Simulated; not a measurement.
PBE exchange is replaced step by step with exact exchange (0 % is PBE, 25 % PBE0; no dispersion term), basis def2-TZVP. System: diborane 1,1-di Me (C2H10B2). Total charge 0; singlet. Geometry: PBE0-D4/def2-SVP.

Geometry of the singlet:

```xyz
14

B    -0.0470    0.0435   -0.0010
C     0.3186    1.5822    0.0346
C    -1.5519   -0.4408   -0.0586
H     0.6825   -0.5874   -0.9771
B     1.2674   -1.1729    0.0245
H     2.4125   -0.7976    0.0671
H     0.9825   -2.3443   -0.0015
H     0.6177   -0.6159    1.0021
H    -0.1445    2.0599    0.9144
H    -0.1049    2.0929   -0.8464
H     1.3981    1.7883    0.0634
H    -2.0461   -0.0317   -0.9557
H    -2.1113   -0.0427    0.8046
H    -1.6735   -1.5334   -0.0704
```

| exact exchange (%) | HOMO (eV) | LUMO (eV) | gap (eV) |
| --- | --- | --- | --- |
| 0 | -7.47 | -1.34 | 6.14 |
| 5 | -7.75 | -1.14 | 6.62 |
| 10 | -8.03 | -0.94 | 7.09 |
| 15 | -8.31 | -0.74 | 7.57 |
| 35 | -9.43 | 0.05 | 9.48 |
| 50 | -10.27 | 0.63 | 10.91 |

Question: Fit a straight line to the column «gap (eV)» against the share of exact exchange and predict its value at 25 %.

Answer: With x = exact exchange (%) and y = gap (eV): mean x = 19.17, mean y = 7.968; Σ(x − x̄)(y − ȳ) = 178.5, Σ(x − x̄)² = 1871; slope b = 0.0954, intercept a = ȳ − b·x̄ = 6.139. The residuals of the fitted rows reach 0.00. At x = 25 the line gives 6.139 + (0.0954 × 25) = 8.52; the run gave 8.52, the same within rounding.

Time and hardware: 7 timed runs behind this (inputs of 14 atoms) took 1.2 to 1.3 s of wall time each (median 1.2 s), on 4 threads of Arm Neoverse V2. Among them: PBE0-D4/def2-TZVP single point, 1.2 s. Launch command: `dft run in.yaml --threads 4 --pin off --events-out ev --progress --plain --max-ram 3916MiB`. The hosts were shared, and the program was a development build.
